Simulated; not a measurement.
Results of a calculation; reference values are marked as such.
Question: These are the eigenvalues of the occupied orbitals of an atom or ion with whole-number occupations (Ry). Level of theory: non-relativistic Kohn-Sham, exchange-only B88, spin-polarised, spherical densities, point nucleus (a radial shooting solver on a logarithmic mesh with Libxc functionals).

orbital  eigenvalue
1s        -11108.99
2s        -2005.508
2p        -1952.897
3s        -540.0788
3p        -513.1870
3d        -462.8756
4s        -152.0455
4p        -138.7782
4d        -113.8159
4f        -78.61932
5s        -36.89593
5p        -31.08253
5d        -20.50583
5f         -6.96067
6s         -5.69964
6p         -3.78363
6d         -0.82926
7s         -0.30861

Which element is it, and in what charge state? The configuration may be excited. Open shells, if any, are filled with parallel spins first.

Answer: Z = 112, copernicium, charge 0: Cn in [Rn] 5f14 6d10 7s2. The list shows which subshells hold electrons but not how many an open one holds; the 1s level, -5554.5 hartree, gives Z - s = 105.4 by -(Z - s)^2/2, which with screening narrows Z to a few neighbours, and the depths of the outer levels then fix element, charge and occupations together.

The calculation behind this took 0.31 s of wall time on one thread (processor not recorded).
